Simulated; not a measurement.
Isoelectronic series with 12 electrons, each ion in its NIST ground configuration. Method: Dirac Kohn-Sham, PBE, spin-unpolarised, spherical densities, point nucleus; computed with a radial shooting solver on a logarithmic mesh with Libxc functionals. Total energies (hartree) and orbital eigenvalues (Ry):

ion,configuration,E (hartree),3s1/2,2p3/2,2p1/2,2s1/2
Mg,[Ne] 3s2,-200.27996,-0.34584,-3.41859,-3.43978,-5.86814
Cl5+,[Ne] 3s2,-454.19720,-6.57181,-20.26566,-20.39236,-24.76259
Ti10+,[Ne] 3s2,-815.77847,-18.65580,-49.89979,-50.33516,-56.70915
Co15+,[Ne] 3s2,-1286.22637,-36.47599,-92.11470,-93.23551,-101.6633
Ge20+,[Ne] 3s2,-1867.33138,-60.09052,-146.9027,-149.3196,-159.8592
Rb25+,[Ne] 3s2,-2561.39264,-89.60633,-214.2942,-218.9187,-231.6404
Mo30+,[Ne] 3s2,-3371.25252,-125.1666,-294.3392,-302.4590,-317.4485
Ag35+,[Ne] 3s2,-4300.36074,-166.9503,-387.1032,-400.4694,-417.8297
Te40+,[Ne] 3s2,-5352.86215,-215.1761,-492.6652,-513.5942,-533.4486
La45+,[Ne] 3s2,-6533.7122,-270.1073,-611.1175,-642.6125,-665.1080
Sm50+,[Ne] 3s2,-7848.8281,-332.0598,-742.5652,-788.4632,-813.7753
Ho55+,[Ne] 3s2,-9305.2878,-401.4123,-887.1266,-952.2791,-980.6173
Hf60+,[Ne] 3s2,-10911.5959,-478.6200,-1044.932,-1135.432,-1167.047
Ir65+,[Ne] 3s2,-12678.0445,-564.2329,-1216.127,-1339.592,-1374.789
Pb70+,[Ne] 3s2,-14617.2116,-658.9211,-1400.864,-1566.817,-1605.967
Fr75+,[Ne] 3s2,-16744.6695,-763.5111,-1599.314,-1819.670,-1863.229
U80+,[Ne] 3s2,-19080.0179,-879.0370,-1811.651,-2101.393,-2149.938
Bk85+,[Ne] 3s2,-21648.4481,-1006.819,-2038.062,-2416.179,-2470.446
No90+,[Ne] 3s2,-24483.2127,-1148.583,-2278.733,-2769.587,-2830.542

Cost: 19 timed runs behind this took 0.05 to 0.07 s of wall time each (median 0.05 s), on one thread (processor not recorded).
